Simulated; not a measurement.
Consider the formal hydrolysis of the Si–C bond: `Cl[SiH2]/C=C\[Si](Cl)(Cl)Cl` + H₂O → `O[Si](Cl)(Cl)Cl` + `C=C[SiH2]Cl`.

Computed with an electronic-structure code on PBE0-D4/def2-TZVP structures; ΔE is electronic, products minus reactants. CCSD(T)/CBS adds triple-zeta CCSD(T) − MP2 to the extrapolated MP2 energy (def2 sets, frozen cores). This one scheme is used for every species. Functionals use def2-TZVPP. HSE06 is defined as in plane-wave codes. One conformer a species, not always the lowest.

CCSD(T)/CBS gives -104.5 kJ/mol.

Q: Another level gave -99.9 kJ/mol. Which?
A. BLYP/def2-TZVPP
B. HSE06-D4/def2-TZVPP
C. ωB97X-V/def2-TZVPP
D. BHLYP/def2-TZVPP

A: B. HSE06-D4 -99.9, BLYP -121.8, BHLYP -129.8, ωB97X-V -110.3 kJ/mol.

Largest T1 diagnostic among the species: 0.010.

Leaving LDA and LC-ωPBE aside and taking each functional with its dispersion term where it has one, the values, not all of them listed here, spread over 28.2 kJ/mol, from B2PLYP to revPBE-D4. LDA lies +4.5 kJ/mol from PBE without D4. From BLYP to BHLYP (50 % exact exchange), in def2-TZVPP and without D4, ΔE moves by −8.0 kJ/mol.

CCSD(T)/CBS has its own doubt, a few kJ/mol and more with outer-core shells, so smaller differences from it don't rank the levels.

Wall-clock times of runs on species here (3 to 12 atoms): revPBE-D4/def2-TZVPP single point (4 runs), 0.2 to 3.2 s each on 2 threads, plus one NVIDIA H100 GPU for one of the runs; PBE0-D4/def2-TZVP vibrational analysis (3 runs), 0.8 s to 2.8 min each on 2 threads. The processor wasn't recorded. Some GPUs were shared with other jobs. The program was a development build.
